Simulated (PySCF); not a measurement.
C₂H₅O₂ (SMILES COC=[OH+]), charge +1, singlet, at a GFN2-xTB geometry.

The PySCF input:
```python
from pyscf import gto, scf, dft

mol = gto.Mole()
mol.atom = '''
    C    -0.88185762    0.00899774   -0.07418618
    O    -0.71974313   -1.14547322    0.45674714
    O     0.05802829    0.77784465   -0.34442084
    H    -1.87588460    0.39555666   -0.32671543
    C     1.43664404    0.47811999   -0.10026343
    H     1.82407913    1.26580014    0.54905631
    H     1.57697924   -0.50273413    0.35103154
    H     1.95211849    0.54352817   -1.06056024
    H    -1.51229206   -1.68382867    0.63527512
'''
mol.basis = 'cc-pvdz'
mol.charge = 1
mol.verbose = 4
mol.build()

mf = dft.RKS(mol)
mf.xc = 'scan'
mf.kernel()
mf.analyze()
```

Give the HOMO energy at the level PySCF with SCAN/cc-pVDZ.

-14.62 eV

Give the nuclear repulsion energy at the level SCAN/cc-pVDZ.

131.0713 Eh

Predict the number of basis functions from SCAN/cc-pVDZ.

81

Estimate the HOMO-LUMO gap that SCAN/cc-pVDZ returns for this input.

6.45 eV
